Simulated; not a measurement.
The input (input.yaml):

```yaml
crystal:
  periodic: [false, false, false]
  atoms:
    - { symbol: Ga, position_ang: [0.0, 0.0, 0.0] }
    - { symbol: H, position_ang: [0.0, 0.0, 1.82] }
    - { symbol: H, position_ang: [1.3596, 0.0, -0.785] }
    - { symbol: H, position_ang: [-1.3596, 0.0, -0.785] }
    - { symbol: H, position_ang: [0.0, 0.0, 2.78] }
magnetization:
  spin_polarized: true
  initial_magnetization: 1
basis:
  gaussian: { orbitals: def2-SVP }
hamiltonian:
  xc: pbe
relax:
  f_tol: 0.15
  max_steps: 25
  restrain:
    - { distance: [1, 4], at: 1.86, k: 30.0 }
    - { distance: [0, 1], at: 1.57, k: 30.0 }
```

Command:

```bash
$ dft run input.yaml --threads 1 --pin off --max-ram 2048MiB --backend cpu --events-out ev --progress --plain --runs-dir out
```

Hardware: 1 thread of Arm Neoverse V1, with other jobs on the host.

Question: Roughly how long does this run take, and how much memory?

Answer: 9 s, with a peak of 0.11 GiB, for 5 ionic steps.
